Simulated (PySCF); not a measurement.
PySCF input (PW6B95/def2-TZVPD):

```python
from pyscf import gto, scf, dft

mol = gto.M(
    atom='''
    K    -0.00000000   -0.00000000   -0.96563690
    F     0.00000000    0.00000000    2.03856679
    ''',
    basis='def2-tzvpd',
    charge=1,
    spin=1,
    symmetry='C2v',
    verbose=4,
)

mf = dft.UKS(mol, xc='pw6b95').density_fit(auxbasis='def2-universal-jkfit')
mf.grids.level = 3
mf.conv_tol = 1e-9
mf.max_cycle = 100
mf.max_memory = 1500
mf.kernel()
if not mf.converged:
    mf = mf.newton()
    mf.kernel(mf.make_rdm1())
mf.analyze()
```

From its output:

```
macro= 88  E= -700.050803153792  delta_E= 1.05223e-08  |g|= 0.000132341  2 KF 8 JK
macro= 89  E= -700.050803153683  delta_E= 1.0948e-10  |g|= 0.000210452  2 KF 6 JK
macro= 90  E= -700.050803164629  delta_E= -1.09462e-08  |g|= 9.83093e-05  2 KF 6 JK
macro= 91  E= -700.050803158536  delta_E= 6.09316e-09  |g|= 5.8761e-05  2 KF 6 JK
macro= 92  E= -700.050803167375  delta_E= -8.83915e-09  |g|= 9.48867e-05  2 KF 5 JK
macro= 93  E= -700.050803130292  delta_E= 3.70826e-08  |g|= 0.000171195  2 KF 9 JK
macro= 94  E= -700.050803151118  delta_E= -2.08263e-08  |g|= 0.000368334  2 KF 8 JK
macro= 95  E= -700.050803116544  delta_E= 3.45748e-08  |g|= 0.000173178  2 KF 6 JK
macro= 96  E= -700.050803028015  delta_E= 8.85285e-08  |g|= 0.000259  1 KF 9 JK
macro= 97  E= -700.050803007736  delta_E= 2.02788e-08  |g|= 0.0182945  2 KF 5 JK
macro= 98  E= -700.05080313495  delta_E= -1.27213e-07  |g|= 0.00100986  3 KF 10 JK
macro= 99  E= -700.050803133316  delta_E= 1.63345e-09  |g|= 0.00142276  2 KF 6 JK
Canonicalize SCF orbitals
macro X = 100  E=-700.050803133316  |g|= 0.00142276  total 159 KF 676 JK
SCF not converged.
SCF energy = -700.050803133316 after 100 cycles  <S^2> = 0.75165316  2S+1 = 2.0016525
**** SCF Summaries ****
Total Energy =                        -700.050803133316208
Nuclear Repulsion Energy =              30.120894721129918
One-electron Energy =                -1017.970760323494005
Two-electron Energy =                  287.799062469047897
Two-electron Coulomb Energy =          332.052064295767650
```

The run did not converge; its last values are not results.
